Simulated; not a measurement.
An input meant for SiTe₄ (charge 0, singlet; with a point charge).

```yaml
crystal:
  periodic: [false, false, false]
  atoms:
    - {symbol: Si, position_ang: [1.611633, -1.397196, -0.396653]}
    - {symbol: Te, position_ang: [-2.188368, 0.385164, -0.354881]}
    - {symbol: Te, position_ang: [1.829682, 1.074585, -0.308213]}
    - {symbol: Te, position_ang: [-0.754546, -2.006771, 0.042512]}
    - {symbol: Te, position_ang: [-0.498391, 1.944218, 1.017224]}
basis:
  gaussian: {orbitals: def2-SVPD, point_charges: [{charge: 2.00, position_ang: [4.959, -0.471, 0.606]}]}
total_charge: 1
magnetization: {spin_polarized: true, initial_magnetization: 2}
hamiltonian: {xc: {name: wB97X}}
output: {forces: true}
```

```sh
$ dft run in.yaml --threads 4 --pin off --events-out ev --progress --plain --max-ram 4787MiB
```

Task: Predict how the program answers.

Result: The program refused the input. The number of unpaired electrons doesn't fit the electron count.
```
Error: a molecule whose nuclei and cores have a total charge of 110 cannot have a net charge of 1 together with 2 unpaired electrons
```

The run behind this (5 atoms in its input) lasted 0.05 s of wall time on 4 threads of Arm Neoverse V1. The host was shared, and the program was a development build.
